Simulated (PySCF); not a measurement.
Match the calculated data to a structure.

All candidates are C5H9O2P.

* 13C NMR: chemical shifts (computed TMS as zero) by class: 143.7 (1 C), 127.8 (1 C), 67.1 (1 C), 31.4 (1 C), 20.0 (1 C) ppm [GIAO PBE0/pcSseg-1]
* 1H NMR: chemical shifts (computed TMS as zero) by class: 5.85 (1 H), 5.52 (1 H), 5.37 (1 H), 4.72 (1 H), 3.71 (1 H), 3.14 (1 H), 2.01 (1 H), 1.88 (1 H), 0.82 (1 H) ppm [GIAO PBE0/pcSseg-1]
* UV, first state: lowest singlet excitation: 6.13 eV (202 nm, f = 0.103) [TDDFT wB97X-D/def2-SVPD]
* Rotational structure: rotational constants A, B, C: 2.512, 1.296, 1.058 GHz [GFN2-xTB]
* Triplet: lowest triplet excitation (Tamm–Dancoff): 4.43 eV [TDA wB97X-D/def2-SVPD]
* NMR, other nuclei: isotropic shieldings of nuclei other than C and H, by class: 294 (1 O), 333 (1 O), 380 (1 P) ppm [GIAO PBE0/pcSseg-1]

Electronic properties: PySCF, gas phase, density fitting. Levels stand in brackets. One conformer (not necessarily the lowest) at the GFN2-xTB geometry, without solvent, vibrations or thermal averaging. GFN2-xTB frequencies show an imaginary mode (45i cm⁻¹), so this geometry is no minimum at that level. NMR classes are plain means over equivalent atoms (diastereotopic ones count apart unless rotation or inversion swaps them), as if these changed places fast.

**Question.** Which candidate is it?
A. `C=C[C@@H]1C[P@]1(=O)CO`
B. `C#C[P@](=O)(O)CCC`
C. `O=C1CC[PH](=O)CC1`

**Answer.** A. It is `C=C[C@@H]1C[P@]1(=O)CO`. Numbering: `[CH2:1]=[CH:2][C@@H:3]1[CH2:4][P@:5]1(=[O:6])[CH2:7][OH:8]`. 5 carbons fall into 5 classes; from least to most shielded: alkene CH carbon [C2] (143.7 ppm), terminal =CH2 carbon [C1] (127.8 ppm), carbinol carbon (C–OH) [C7] (67.1 ppm), ring sp3 carbon bound to phosphorus [C3] (31.4 ppm), ring sp3 carbon bound to phosphorus [C4] (20.0 ppm). Hydrogen classes from least to most shielded: 1 H on an alkene CH carbon, C2 (5.85 ppm), 1 H on a terminal =CH2 carbon, C1 (5.52 ppm), 1 H on a terminal =CH2 carbon, C1 (5.37 ppm), 1 H on a carbinol carbon (C–OH), C7 (4.72 ppm), 1 H on a carbinol carbon (C–OH), C7 (3.71 ppm), 1 H on an sp3 carbon bound to phosphorus, C3 (3.14 ppm), 1 H on an sp3 carbon bound to phosphorus, C4 (2.01 ppm), 1 H on an alcohol oxygen, O8 (1.88 ppm), 1 H on an sp3 carbon bound to phosphorus, C4 (0.82 ppm). The other shieldings belong to: 294 ppm, phosphoryl oxygen [O6]; 333 ppm, alcohol oxygen [O8]; 380 ppm, phosphoryl phosphorus [P5]. The optimised geometry has point group C1 and is an asymmetric top.

The others, at the same levels:
- `C#C[P@](=O)(O)CCC` fails: its computed 13C shifts are 94.1 (1 C), 83.8 (1 C), 40.7 (1 C), 20.1 (1 C), 17.8 (1 C) ppm, 1H shifts are 2.59 (1 H), 2.22 (1 H), 1.66 (1 H), 1.65 (1 H), 1.64 (1 H), 1.60 (1 H), 1.11 (3 H) ppm and rotational constant A is 2.290 GHz (against 2.512 GHz).
- `O=C1CC[PH](=O)CC1` fails: it has 3 carbon classes against 5; its computed 13C shifts are 213.8 (1 C), 38.4 (2 C), 34.1 (2 C) ppm, 1H shifts are 7.38 (1 H), 3.40 (2 H), 2.47 (2 H), 2.34 (2 H), 1.57 (2 H) ppm and rotational constant A is 3.171 GHz (against 2.512 GHz).

Each candidate is one conformer, not necessarily the lowest. The conformers computed, where there is a choice (atom-mapped SMILES and torsion angles):
- `[CH2:1]=[CH:2][C@@H:3]1[CH2:4][P@:5]1(=[O:6])[CH2:7][OH:8]`: C1–C2–C3–C4 133°, C4–P5–C7–O8 100°, H–O8–C7–P5 48°
- `[CH:1]#[C:2][P@:3](=[O:4])([OH:5])[CH2:6][CH2:7][CH3:8]`: C2–P3–C6–C7 56°, P3–C6–C7–C8 179°, H–O5–P3–C2 111°

The conformers of `O=C1CC[PH](=O)CC1` aren't listed.

Timing: 6 timed runs behind this (inputs of 17 atoms) took 30 to 59 s of wall time each (median 46 s), on one thread of various AMD EPYC, Arm Neoverse and Intel Xeon processors. Among them: PBE0/pcSseg-1 NMR shielding (3 runs), 30 to 51 s each; TDDFT PBE0/def2-SVPD, 42 s; TDDFT wB97X-D/def2-SVPD, 59 s. Each time covers all that its run computed. The hosts were shared with other jobs, which can slow a run.
